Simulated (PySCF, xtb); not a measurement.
Al(Cl)(OH)2(OH2) (AlClH4O3), SMILES O.[OH][Al]([OH])[Cl] (of its parts, which are bonded in the computed structure), neutral, multiplicity 1. The values are those of a single conformer.

Harmonic wavenumbers (cm⁻¹) from GFN2-xTB (xtb) at its own minimum, in rising order: 78, 124, 149, 172, 195, 246, 267, 292, 329, 365, 371, 408, 417, 498, 764, 878, 1415, 3545, 3564, 3824, 3831.

### Question
What does B3LYP-D3(BJ)/def2-SVP in PySCF give at its own minimum? (The exact figures need the calculation; the answer reports its results.)

### Answer
82, 128, 145, 212, 220, 244, 283, 366, 438, 489, 598, 646, 648, 718, 776, 909, 1580, 3697, 3786, 3941, 3942. Paired by order, the mean absolute difference is 101 cm⁻¹ and the zero-point energies are 31.1 and 34.1 kcal/mol.
